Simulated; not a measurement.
Reactions of C$_{2}$H$_{9}$NOSi, SMILES `CO[SiH](C)N`.

Isolated molecules relaxed with PBE0-D4/def2-TZVP; ΔE leaves out vibrations. CCSD(T)/CBS is the MP2 limit (def2-TZVPP, def2-QZVPP) plus CCSD(T) − MP2 in def2-TZVPP, frozen cores. This one scheme is used for every species, atoms too. DFT in def2-TZVPP. Open shells (•) are unrestricted, without spin–orbit coupling. Spin–orbit coupling would lower the free atoms: a little for C, O, Si. Elements past krypton have def2 core potentials. Bonds to Te are less sure, by a few kJ/mol each and by 10 to 20 or more in all where they break to atoms, as the def2 sets lack core-valence functions. Each species was taken in one conformer, which may not be the lowest.

```
                                                           reaction  ωB97M-V (kcal/mol)  CCSD/CBS(def2) (kcal/mol)  B2PLYP (kcal/mol)  HF/CBS(def2) (kcal/mol)
                        `CO[SiH](C)N` → 2 C• + 9 H• + N• + O• + Si•              1253.9                     1235.9             1236.8                    915.7
                                 `CO[SiH](C)N` → `C[SiH2]N` + `C=O`                53.1                       52.9               49.7                     47.3
                    `CO[SiH](C)N` → `[CH2]` (triplet) + `CO[SiH2]N`               116.4                      112.6              112.5                     78.7
                    `CO[SiH](C)N` + H₂Te → `C[SiH](N)[TeH]` + CH₃OH                12.0                       10.6               12.0                     14.7
`CO[SiH](C)N` + `CCO[Si](O)(O)O` → `CO[SiH](C)O[Si](O)(O)O` + `CCN`               -17.7                      -18.9              -18.3                    -20.5
    `CO[SiH](C)N` + `O[Si](O)(O)O` → `CO[SiH](C)O[Si](O)(O)O` + NH₃               -16.2                      -16.9              -16.3                    -18.6
                                   `CO[SiH](C)N` → `C[Si]N` + CH₃OH                63.8                       64.9               63.1                     65.7
                                       `CO[SiH](C)N` → `C[SiH2]NCO`                36.4                       37.0               36.6                     38.1
                     `CO[SiH](C)N` + CH₃NH₂ → `CN[SiH](C)N` + CH₃OH                11.1                       11.1               11.6                     12.9
                        `CO[SiH](C)N` + HCl → `C[SiH](N)Cl` + CH₃OH                -1.7                       -1.5               -1.6                     -1.4
```

Problem. Give the CCSD(T)/CBS values in the same order. (An estimate is asked.)

Solution. The calculation gave: 1251.1, 52.8, 115.3, 10.1, -18.6, -16.8, 64.7, 36.7, 10.9, -1.5 kcal/mol.

Largest T1 diagnostic: 0.015, for `C=O`.

Wall-clock times of runs on species here (2 to 19 atoms): PBE0-D4/def2-TZVPP single point (19 runs), 0.2 to 5.5 s each on 2 to 6 threads, plus one NVIDIA H100 GPU for 3 of the runs; wB97M-V/def2-TZVPP single point (19 runs), 0.8 to 16 s each on 2 to 6 threads, plus one NVIDIA H100 GPU for 3 of the runs; MP2/def2-QZVPP single point (11 runs), 3.8 to 36 s each on 2 to 6 threads, plus one NVIDIA H100 GPU for 3 of the runs; PBE0-D4/def2-TZVP vibrational analysis (12 runs), 1.5 s to 4.1 min each on 2 threads, plus one NVIDIA H100 GPU for one of the runs. They ran on various AMD EPYC, Arm Neoverse and Intel Xeon processors (where recorded). Some hosts and some GPUs were shared, and the program was a development build.
